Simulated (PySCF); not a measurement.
Species: `F[C@@H]1COCC12CC2`. The columns A, B, C and D hold Mulliken, IAO, Hirshfeld and ESP-fitted charges (e) of one PBE0/pcSseg-1 density (PySCF), in a shuffled order. Coordinates in Å (GFN2-xTB); the density's dipole moment is (1.10, -0.31, -0.33) D.

```tsv
atom	x	y	z	A	B	C	D
F1	-0.846	2.033	-0.206	-0.285	-0.330	-0.335	-0.117
C2	-0.733	0.734	-0.661	+0.252	+0.159	+0.242	+0.062
C3	-1.989	-0.070	-0.284	-0.147	-0.075	+0.100	-0.007
O4	-1.540	-1.332	0.147	-0.343	-0.396	-0.512	-0.154
C5	-0.315	-1.123	0.821	-0.057	-0.057	+0.227	0.000
C6	0.386	-0.018	0.042	+0.140	-0.030	-0.542	-0.012
C7	1.600	0.688	0.562	-0.296	-0.286	-0.119	-0.088
C8	1.715	-0.226	-0.619	-0.330	-0.288	-0.132	-0.088
H9	-0.579	0.811	-1.743	+0.060	+0.138	+0.101	+0.043
H10	-2.678	-0.223	-1.113	+0.129	+0.156	+0.127	+0.052
H11	-2.505	0.463	0.529	+0.130	+0.133	+0.111	+0.036
H12	-0.501	-0.803	1.858	+0.086	+0.120	+0.104	+0.033
H13	0.228	-2.068	0.825	+0.122	+0.151	+0.113	+0.049
H14	2.002	0.361	1.509	+0.125	+0.150	+0.127	+0.051
H15	1.668	1.752	0.400	+0.146	+0.160	+0.137	+0.047
H16	1.875	0.214	-1.592	+0.131	+0.148	+0.127	+0.048
H17	2.204	-1.180	-0.486	+0.137	+0.147	+0.125	+0.048
```

**Question.** Which column most likely holds the ESP-fitted charges?

**Answer.** A. Σ q r misses the density's dipole by 0.02 D (A), 0.51 D (D), 0.60 D (B), 0.67 D (C). Charges fitted to the outside potential are the only set here that is tied to the molecule's multipoles.

**Question.** And the Hirshfeld charges?

**Answer.** D. The mean sizes are 0.055 e (D), 0.172 e (A), 0.172 e (B), 0.193 e (C), and Hirshfeld charges are commonly the smallest of these schemes.

As computed, A = ESP-fitted, B = IAO, C = Mulliken, D = Hirshfeld. Hydrogens on carbon: ESP-fitted +0.06 to +0.15, IAO +0.12 to +0.16, Mulliken +0.10 to +0.14, Hirshfeld +0.03 to +0.05 e.

The ESP scheme is a least-squares fit of atom-centred charges to the potential on four shells outside the van der Waals surface, with the total charge fixed. The Hirshfeld scheme weights the molecular density at each point by an atom's share of the summed free-atom densities.

Geometry: GFN2-xTB, one conformer, isolated molecule.

Cost: the PBE0/pcSseg-1 NMR shielding run behind this (17 atoms in its input) took 58 s of wall time on one thread of Arm Neoverse N1, with a peak memory of 0.82 GiB. The host was shared with other jobs.
